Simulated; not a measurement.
Results of a calculation; reference values are marked as such.
All-electron atom: the radium ion Ra2+ in [Rn].

Code: a radial shooting solver on a logarithmic mesh with Libxc functionals. Model: scalar-relativistic Kohn-Sham, PBE, spin-polarised, spherical densities, finite nucleus; Fermi nuclear charge, rms radius 5.7211 fm.

Energy parts (Ry):
| part | energy |
|---|---|
| total | -49924.7525 |
| kinetic | 57654.2694 |
| electron-nucleus | -125430.9434 |
| Hartree | 18723.5806 |
| exchange-correlation | -871.6592 |

Orbitals (lengths in bohr, moments of r in powers of bohr):
orbital  occ.  eigenvalue (Ry)      <r^2>      <r>
1s          2        -7653.604  0.0002963  0.01457
2s          2        -1407.482   0.004453  0.06121
2p          6        -1186.738   0.003896  0.05640
3s          2        -349.8423    0.02853   0.1579
3p          6        -287.7908    0.03012   0.1611
3d         10        -230.0774    0.02502   0.1463
4s          2        -86.51704     0.1334   0.3439
4p          6        -66.20255     0.1543   0.3687
4d         10        -44.45328     0.1700   0.3842
4f         14        -20.94709     0.1772   0.3877
5s          2        -18.71237     0.5986   0.7318
5p          6        -12.64620     0.7650   0.8254
5d         10         -5.99823      1.129   0.9953
6s          2         -3.46860      3.115    1.670
6p          6         -2.10674      4.766    2.060

The highest occupied level is 6p at -28.664 eV. Summed over all electrons, <r^2> = 57.79 bohr^2, which gives a Langevin (diamagnetic) susceptibility term of -45.8 x 10^-6 cm^3/mol.

The run behind this took 0.29 s on one thread (processor not recorded).
